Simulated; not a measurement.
A set of 12 reactions (ligand exchange), with CCSD(T)/CBS values in kJ/mol:

```json
{"reaction": "`BNBNC` + `N[SiH]([SiH3])S` → `BN[SiH]([SiH3])S` + `CNBN`", "ΔE": "-23.0"}
{"reaction": "`[CH3][Al]([OH])[O][SiH3]` + `OBN[SiH3]` → `OBN([SiH3])[SiH3]` + `[CH3][Al]([OH])[OH]`", "ΔE": "62.0"}
{"reaction": "`C#CC(=O)[SiH3]` + `C[S][Sn][OH]` → `C[S][Sn][O][SiH3]` + `C#CC=O`", "ΔE": "-125.5"}
{"reaction": "`C#[C][Hf]([OH])([Cl])[N](C)C` + `CCNCC` → `CC[N](CC)[Hf]([OH])([Cl])[N](C)C` + `C#C`", "ΔE": "-30.1"}
{"reaction": "`[F][Ga]([SiH3])[Cl]` + HCl → `[SiH3][Ga]([Cl])[Cl]` + H–F", "ΔE": "-34.5"}
{"reaction": "`[SiH3][AlH][GeH3]` + CH₃SH → `C[S][AlH][GeH3]` + SiH₄", "ΔE": "-114.3"}
{"reaction": "`[SiH3][O][Mg][Cl]` + CH₃OH → `C[O][Mg][Cl]` + `O[SiH3]`", "ΔE": "38.3"}
{"reaction": "`[F][SnH]([F])[I]` + CH₃SH → `C[S][SnH]([F])[F]` + HI", "ΔE": "42.3"}
{"reaction": "`[CH3][AlH][c]1ccccc1` + CH₃SH → `[CH3][AlH][S]C` + `c1ccccc1`", "ΔE": "-108.3"}
{"reaction": "`B[B]([SiH3])[SnH3]` + `[SiH3]S` → `[SiH3][S][SnH3]` + `BB[SiH3]`", "ΔE": "-40.0"}
{"reaction": "`C[CH](F)[AlH2]` + `BBO` → `BB[O][AlH2]` + `CCF`", "ΔE": "-174.4"}
{"reaction": "`F[Si]([SiH3])(Cl)Cl` + `[OH][Ga]([OH])[Br]` → `[OH][Ga]([Br])[O][SiH3]` + `F[SiH](Cl)Cl`", "ΔE": "-100.6"}
```

Isolated molecules relaxed with PBE0-D4/def2-TZVP; ΔE leaves out vibrations. CCSD(T)/CBS is the MP2 limit (def2-TZVPP, def2-QZVPP) plus CCSD(T) − MP2 in def2-TZVPP, frozen cores. This one scheme is used for every species. DFT in def2-TZVPP. B3LYP here is the variant with VWN-RPA as its local correlation; programs differ in this. Elements past krypton have def2 core potentials. For Br, Ga, Ge, Hf, I, Mg, Sn outer-core shells are correlated without core-valence functions, which leaves a few kJ/mol of doubt a bond. Scalar relativity is left out up to krypton. One conformer a species, not always the lowest.

Task: Give the mean, mean absolute and largest difference (level minus CCSD(T)/CBS, kJ/mol) for: B3LYP-D4, ωB97X-V, ωB97M-V, B2PLYP, PBE0, B3LYP, MP2/def2-TZVPP, SCS-MP2/def2-TZVPP, CCSD/def2-TZVPP, CCSD(T)/def2-TZVPP, HF/def2-QZVPP, SCS-MP2/def2-QZVPP, MP2/CBS(def2), CCSD/CBS(def2). (Estimate.)

Result: the program gave:
```csv
level,mean,mean absolute,largest
B3LYP-D4,0.7,3.3,6.0
ωB97X-V,1.4,4.0,9.1
ωB97M-V,0.2,2.8,5.8
B2PLYP,0.9,4.6,15.2
PBE0,5.4,7.0,20.5
B3LYP,4.0,6.7,28.2
MP2/def2-TZVPP,-3.4,3.9,-9.4
SCS-MP2/def2-TZVPP,-2.3,5.4,-14.1
CCSD/def2-TZVPP,-0.1,3.7,-7.1
CCSD(T)/def2-TZVPP,-0.1,2.5,-8.0
HF/def2-QZVPP,-1.4,17.2,46.1
SCS-MP2/def2-QZVPP,-2.2,5.0,-13.2
MP2/CBS(def2),-3.2,3.8,-11.3
CCSD/CBS(def2),0.0,2.5,6.1
```

The largest T1 diagnostic in the set is 0.016, for `C[S][Sn][OH]` (customary mark 0.02).

CCSD(T)/CBS is a level of theory with its own doubt, and the functionals carry their triple-zeta basis error, so these figures describe this set and don't rank the functionals.

Wall times of runs on species here (2 to 28 atoms): PBE0-D4/def2-TZVPP single point (46 runs), 0.15 to 13 s each on 2 to 11 threads, plus one NVIDIA H100 GPU for 4 of the runs; wB97X-V/def2-TZVPP single point (46 runs), 0.4 to 29 s each on 2 to 11 threads, plus one NVIDIA H100 GPU for 4 of the runs; MP2/def2-QZVPP single point (37 runs), 3.9 to 69 s each on 2 to 11 threads, plus one NVIDIA H100 GPU for 6 of the runs; PBE0-D4/def2-TZVP vibrational analysis (39 runs), 1.2 s to 7.1 min each on 2 to 4 threads, plus one NVIDIA H100 GPU for 4 of the runs. They ran on various AMD EPYC, Arm Neoverse and Intel Xeon processors (where recorded). Some hosts and some GPUs were shared with other jobs. The program was a development build.
